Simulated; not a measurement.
`NC(F)[SiH3]` + `ClC[TeH]` → `[SiH3][Te]CCl` + `NCF` at 400 K and 1 bar (ligand exchange at the Si–C bond).

Computed with an electronic-structure code on PBE0-D4/def2-TZVP structures; ΔE is electronic, products minus reactants. CBS: MP2 limit from def2 TZ/QZ plus the TZ coupled-cluster correction, frozen cores. Elements past krypton have def2 core potentials. For Te outer-core shells are correlated without core-valence functions, which leaves a few kJ/mol of doubt a bond. One conformer a species, not always the lowest.

| species | CCSD(T)/CBS energy (Eh) | H − E (kJ/mol) | S (J/(mol·K)) |
| --- | --- | --- | --- |
| `NC(F)[SiH3]` | -485.21820 | 217.4 | 342.9 |
| `ClC[TeH]` | -767.34295 | 113.2 | 334.6 |
| `[SiH3][Te]CCl` | -1057.64579 | 172.4 | 411.6 |
| `NCF` | -194.94856 | 170.1 | 276.5 |

H − E and S are ideal-gas, rigid-rotor, harmonic terms from PBE0-D4/def2-TZVP, for one conformer and one mirror image of each species. 1 Eh = 2625.50 kJ/mol, R = 8.31446 J/(mol·K).

By hand: ΔE, ΔH, ΔS and ΔG.

ΔE = (-1057.64579) + (-194.94856) − (-485.21820) − (-767.34295) = -0.03320 Eh = -87.2 kJ/mol. Δ(H − E) = 172.4 + 170.1 − 217.4 − 113.2 = 11.9, so ΔH = -75.3 kJ/mol. ΔS = 411.6 + 276.5 − 342.9 − 334.6 = 10.6 J/(mol·K). ΔG = -75.3 − 400 × (10.6)/1000 = -79.5 kJ/mol.

By hand: the equilibrium constant, and the temperature at which ΔG would vanish if ΔH and ΔS stayed fixed.

log₁₀ K = −ΔG/(RT ln 10) = 10.4. ΔH and −TΔS have one sign here, so there is no such temperature.

The number of gas molecules stays the same, so ΔS is small and ΔH decides. A doubt of 5 kJ/mol in ΔE shifts log₁₀ K by 0.7 here. Other conformers and mirror images would add mixing entropy, several J/(mol·K) or more a flexible species. Modes under 60 cm⁻¹, often nearly free rotors, make the harmonic entropy too high. These are equilibria of isolated gas molecules and say nothing of rates. Largest T1 diagnostic: 0.012 (customary marks: 0.02 for closed shells, 0.045 for open ones).

ΔS is within the doubt of such terms, so its sign, and with it that verdict, could turn.

Wall times of runs on species here (6 to 10 atoms): PBE0-D4/def2-TZVP relaxation (4 runs), 8 to 31 s each; PBE0-D4/def2-TZVP vibrational analysis (4 runs), 32 s to 2.5 min each. They ran on 2 to 4 threads of Arm Neoverse V1 or Arm Neoverse V2. The hosts were shared with other jobs. The program was a development build.
